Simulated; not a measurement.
The numbers below are computed, except where a source is named.
Es85+, 14 electrons, occupied as [Ne] 3s2 3p2.

Code: a radial shooting solver on a logarithmic mesh with Libxc functionals. Model: scalar-relativistic Kohn-Sham, exchange-only LDA, spin-polarised, spherical densities, point nucleus; open shells are filled with parallel spins first (spin-orbit coupling, left out, can overturn this in heavy ions).

Energy parts (eV):
part                   energy
total              -640429.59
kinetic             833577.37
electron-nucleus  -1512227.59
Hartree              44044.64
exchange             -5824.02

Orbitals (lengths in bohr, moments of r in powers of bohr; r(max) is where P^2 peaks):
| orbital | occ. | eigenvalue (eV) | r(max) |
|---|---|---|---|
| 1s up | 1 | -147871.2 | 0.007040 |
| 1s down | 1 | -147858.7 | 0.007039 |
| 2s up | 1 | -35044.00 | 0.04269 |
| 2s down | 1 | -35033.22 | 0.04269 |
| 2p up | 3 | -29860.88 | 0.03729 |
| 2p down | 3 | -29847.55 | 0.03729 |
| 3s up | 1 | -14100.09 | 0.1173 |
| 3s down | 1 | -14062.01 | 0.1173 |
| 3p up | 2 | -12615.90 | 0.1202 |
| 3p down | 0 | -12578.08 | 0.1201 |

The highest occupied level is 3p up at -12615.9 eV. Spin moment in Bohr magnetons: 2. The density falls to 0.001 e/bohr^3 at r = 0.40 bohr. Summed over all electrons, <r^2> = 0.09609 bohr^2, which gives a Langevin (diamagnetic) susceptibility term of -0.0761 x 10^-6 cm^3/mol. For comparison, the ionisation energy in NIST's Atomic Spectra Database is 13810 eV (theoretical). In exact Kohn-Sham theory the highest level is minus the ionisation energy, but local and semilocal functionals leave it too shallow, through self-interaction and a potential that decays too fast; potentials with the right tail come closer.

The calculation behind this took 0.12 s on one thread (processor not recorded).
